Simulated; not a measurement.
Born–Oppenheimer molecular dynamics of C₂H₇AlFN (12 atoms, charge 0, multiplicity 1). It goes on from the last frame of an earlier run, with new velocities.

These are results of an electronic-structure code, RKS PBE-D4/6-31G, not measurements.

| Item | Value |
| --- | --- |
| ensemble | NVE (velocity Verlet) |
| time step | 0.5 fs |
| steps asked | 130 |
| starting velocities drawn for | 500 K |
| seed | 298052 |

First frame:

```xyz
12
Properties=species:S:1:pos:R:3
C -1.116 0.655 0.410
C 0.221 0.092 0.249
N 1.057 0.024 1.274
F -0.766 0.304 -2.285
Al 0.517 -0.666 -1.694
H -1.058 1.322 1.347
H -1.827 -0.055 0.578
H -1.345 1.271 -0.566
H 1.954 -0.362 0.956
H 0.882 0.388 2.227
H 0.035 -2.172 -1.515
H 1.950 -0.291 -2.293
```

(1) How far do the bonds stretch over the last three quarters of this one trajectory? (Pairs bonded in most of those frames.)

Results:

(1) 
```csv
bond,mean (Å),spread (Å),shortest,longest
C1–C2,1.503,0.037,1.43,1.56
C1–H6,1.119,0.043,1.05,1.19
C1–H7,1.131,0.072,1.01,1.24
C1–H8,1.113,0.066,1.02,1.23
C2–N3,1.329,0.030,1.27,1.38
C2–Al5,2.074,0.044,2.00,2.13
N3–H9,1.029,0.034,0.98,1.08
N3–H10,1.034,0.028,0.99,1.08
F4–Al5,1.775,0.069,1.67,1.86
Al5–H11,1.635,0.038,1.58,1.70
Al5–H12,1.648,0.038,1.59,1.71
```

Mean temperature of the second half: 534 K. The conserved energy stayed within 0.32 meV per atom of its start (net change -0.15 meV per atom), so the integration is sound. A run of 0.065 ps of so small a system gives no equilibrium averages. Limits of this set-up: no polarisation functions.

Run time: 9.5 min on 1 thread of Intel(R) Xeon(R) Platinum 8259CL CPU @ 2.50GHz (Skylake/Cascade Lake) (shared host), peak memory 0.14 GiB.
